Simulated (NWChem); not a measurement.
|  | SMILES | formula | geometry optimised at |
|---|---|---|---|
| A | [OH][Mg][GeH3] | MgGeH4O | PBE0/def2-SVP |
| B | [F][Ba][Cl] | BaClF | PBE0/def2-SVP |
| C | [Sr]([F])[Cl] | SrClF | PBE0/def2-SVP |
| D | [Ca]([Cl])[F] | CaClF | PBE0/def2-SVP |

### Question
Rank by static isotropic polarisability, lowest first, as NWChem gives it at PBE/def2-SVPD; def2 core potentials past Kr. Flexible species stand in one conformer each, which need not be the lowest.

### Answer
D (42.3 bohr³), C (46.9 bohr³), B (55.3 bohr³), A (73.6 bohr³)
